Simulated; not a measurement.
Results of a calculation; reference values are marked as such.
Species: Sg I. Configuration: [Rn] 5f14 6d4 7s2. Code: a radial shooting solver on a logarithmic mesh with Libxc functionals. Model: scalar-relativistic Kohn-Sham, r2SCAN, spin-polarised, spherical densities, finite nucleus; open shells are filled with parallel spins first (spin-orbit coupling, left out, can overturn this in heavy ions); meta-GGA in the generalised Kohn-Sham scheme; Fermi nuclear charge, rms radius 5.97 fm (estimated from 0.836 A^(1/3) + 0.57 fm); hard spherical wall at 20 bohr.

Unscreened Slater integrals over Kohn-Sham orbitals (eV). They are taken over the spin-up orbitals. Empty in this configuration: 7p.

| integral | value |
|---|---|
| F0(6d,6d) | 10.832 |
| F2(6d,6d) | 5.5592 |
| F4(6d,6d) | 3.6373 |
| F0(6d,7s) | 9.2824 |
| G2(6d,7s) | 3.6249 |
| F0(6d,5f) | 13.934 |
| F2(6d,5f) | 3.7975 |
| F4(6d,5f) | 1.8480 |
| G1(6d,5f) | 1.5328 |
| G3(6d,5f) | 1.2551 |
| G5(6d,5f) | 0.97638 |
| F0(6d,6p) | 13.023 |
| F2(6d,6p) | 5.9196 |
| G1(6d,6p) | 6.3824 |
| G3(6d,6p) | 3.9683 |
| F0(6d,7p) | 6.4334 |
| F2(6d,7p) | 2.2191 |
| G1(6d,7p) | 1.4541 |
| G3(6d,7p) | 1.0299 |
| F0(7s,7s) | 8.4370 |
| F0(7s,5f) | 10.829 |
| G3(7s,5f) | 0.48214 |
| F0(7s,6p) | 10.353 |
| G1(7s,6p) | 1.1485 |
| F0(7s,7p) | 6.1879 |
| G1(7s,7p) | 2.8854 |
| F0(5f,5f) | 28.522 |
| F2(5f,5f) | 14.326 |
| F4(5f,5f) | 9.4510 |
| F6(5f,5f) | 6.9816 |
| F0(5f,6p) | 20.676 |
| F2(5f,6p) | 8.4786 |
| G2(5f,6p) | 4.6619 |
| G4(5f,6p) | 3.5699 |
| F0(5f,7p) | 6.9248 |
| F2(5f,7p) | 0.78287 |
| G2(5f,7p) | 0.18518 |
| G4(5f,7p) | 0.16411 |
| F0(6p,6p) | 17.706 |
| F2(6p,6p) | 9.6624 |
| F0(6p,7p) | 6.7597 |
| F2(6p,7p) | 1.3140 |
| G0(6p,7p) | 0.21192 |
| G2(6p,7p) | 0.28884 |
| F0(7p,7p) | 5.1703 |
| F2(7p,7p) | 2.6844 |

Derived for the open shells (J is the average intra-shell exchange parameter used in DFT+U). 6d: Racah B = F2/49 - 5 F4/441 = 0.07221 eV, C = 35 F4/441 = 0.2887 eV, C/B = 4.00, F4/F2 = 0.654, J = (F2 + F4)/14 = 0.6569 eV.

Cost: the run behind this took 0.43 s on one thread (processor not recorded).
